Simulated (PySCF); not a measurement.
Job file and geometry (Å, from GFN2-xTB) of an NMR shielding run on `C[SiH2][Si@@H](Br)S[SiH3]`, CH9BrSSi3, GIAO PBE0/pcSseg-1 NMR shielding, non-relativistic, gas phase (PySCF 2.14.0, density-fitted response routines); density fitting, a coarse starting grid and PySCF grid level 2 are the driver's defaults:

```
$ OMP_NUM_THREADS=1 python probes_run.py task.json out

{"job": {"kind": "nmr", "xc": "PBE0", "basis": "pcSseg-1"}, "charge": 0, "multiplicity": 1}
C     -2.795450     0.271021    -0.666760
Si    -1.917882    -0.569329     0.786656
Si     0.267790     0.200459     0.857825
Br     1.251234    -0.315874     2.806316
S      1.392305    -0.712550    -0.751619
Si     3.405498     0.000747    -0.542800
H     -3.819418    -0.079035    -0.755161
H     -2.828558     1.351089    -0.547695
H     -2.291765     0.056847    -1.605637
H     -1.985476    -2.028335     0.657995
H     -2.569261    -0.192472     2.048238
H      0.584826     1.625802     0.794189
H      3.911043    -0.457279     0.741122
H      4.050519    -0.599354    -1.694900
H      3.340180     1.456253    -0.613786
```

Question: What does the program print?

Answer: 
```
coarse grid: 60312 points
cycle   1  E = -3883.2064693402  dE = -1.018e+00  |g| = 7.768e-01  |ddm| = 3.608e+00
cycle   2  E = -3883.1921199089  dE =  1.435e-02  |g| = 5.566e-01  |ddm| = 1.013e+00
cycle   3  E = -3883.2518031905  dE = -5.968e-02  |g| = 1.745e-01  |ddm| = 7.867e-01
cycle   4  E = -3883.2604518322  dE = -8.649e-03  |g| = 2.671e-02  |ddm| = 2.386e-01
cycle   5  E = -3883.2605648327  dE = -1.130e-04  |g| = 5.842e-03  |ddm| = 3.451e-02
cycle   6  E = -3883.2605738954  dE = -9.063e-06  |g| = 1.706e-03  |ddm| = 9.903e-03
final grid: 120160 points
cycle   7  E = -3883.2605679699  dE =  5.715e-07  |g| = 2.276e-03  |ddm| = 5.948e-03
cycle   8  E = -3883.2605668372  dE =  1.133e-06  |g| = 3.069e-03  |ddm| = 7.100e-03
cycle   9  E = -3883.2605695499  dE = -2.713e-06  |g| = 1.245e-04  |ddm| = 3.974e-03
cycle  10  E = -3883.2605695526  dE = -2.633e-09  |g| = 2.144e-05  |ddm| = 1.423e-04
cycle  11  E = -3883.2605695527  dE = -1.392e-10  |g| = 2.753e-06  |ddm| = 2.964e-05
converged SCF energy = -3883.2605695527

GIAO shielding tensors (ppm)
atom      isotropic    diamagn.    paramagn.     s11        s22        s33       span
  0 C      196.726     253.154     -56.428    192.076    198.584    199.517      7.441
  1 Si     415.188     880.250    -465.063    389.519    400.262    455.782     66.263
  2 Si     333.584     879.067    -545.483    261.409    355.303    384.039    122.630
  3 Br    2610.306    3126.027    -515.721   2338.288   2716.567   2776.063    437.775
  4 S      749.589    1061.960    -312.372    644.337    765.835    838.594    194.257
  5 Si     407.077     879.683    -472.606    372.299    400.960    447.972     75.673
  6 H       31.318      27.323       3.995     26.072     27.686     40.196     14.124
  7 H       31.544      30.642       0.902     26.685     29.285     38.664     11.979
  8 H       31.391      32.065      -0.674     25.814     30.543     37.816     12.002
  9 H       27.507      29.394      -1.887     24.085     26.359     32.076      7.992
 10 H       27.593      29.058      -1.464     23.362     26.860     32.558      9.196
 11 H       25.316      30.573      -5.256     21.395     24.183     30.370      8.975
 12 H       26.741      28.753      -2.012     21.577     27.195     31.452      9.875
 13 H       27.037      28.690      -1.653     22.785     24.624     33.703     10.917
 14 H       27.003      28.960      -1.957     23.071     24.916     33.023      9.952
```

Relativistic effects, spin–orbit coupling among them, are left out; they matter for Br and for the light atoms bonded to it.

Size and cost of the density-fitted run: 199 basis functions, 40 s wall time on 1 thread of an Arm Neoverse V1, shared host; peak memory 0.85 GiB.
